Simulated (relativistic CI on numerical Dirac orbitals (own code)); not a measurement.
Computed by Dirac-Coulomb-Breit CI, separate exchange-only KLI orbitals for each configuration, QED by a radiative potential, unscaled Slater integrals (own radial code, finite nucleus).

The strongest absorption lines from the ground level of an ion, among the configurations computed and to levels below about 6420 eV (vacuum wavelength in nm, gf): 0.21389 (3.6), 0.25480 (0.65), 0.25493 (0.58), 0.25529 (0.49), 0.54120 (1.8), 0.54222 (0.45), 1.4965 (1.2), 1.5101 (0.7).

(1) Which ion is it?
A. Lr LXXXV
B. Ts XCIX
C. Ac LXXI
D. Cm LXXVIII

## Answers

(1) A. Lr LXXXV has 19 electrons and the ground level 3s²3p⁶3d ²D3/2; the strongest line goes to 3s²3p⁶4f ²F°5/2. The pattern of lines fixes the number of electrons, and along that sequence the line energies rise steadily with the charge (about as its square where n changes within one kind of shell, about linearly where n is kept but much faster in heavy ions where fine structure, which grows about as Z⁴, sets the gap, and irregularly where shells cross), which fixes Z. Configurations outside the model, such as inner-shell arrays, can give stronger lines. At this charge energies of transitions that change n are usually good to better than 1 %, and those within a shell (Δn = 0) to a few per cent.

LS names give the leading component of a level, which can be under half, so a name can repeat, a term be missing and a line seem to break the LS rules.

The calculation behind this needed 0.92 s (wall time) on one thread of Arm Neoverse N1. The host was shared, so the time is rough.
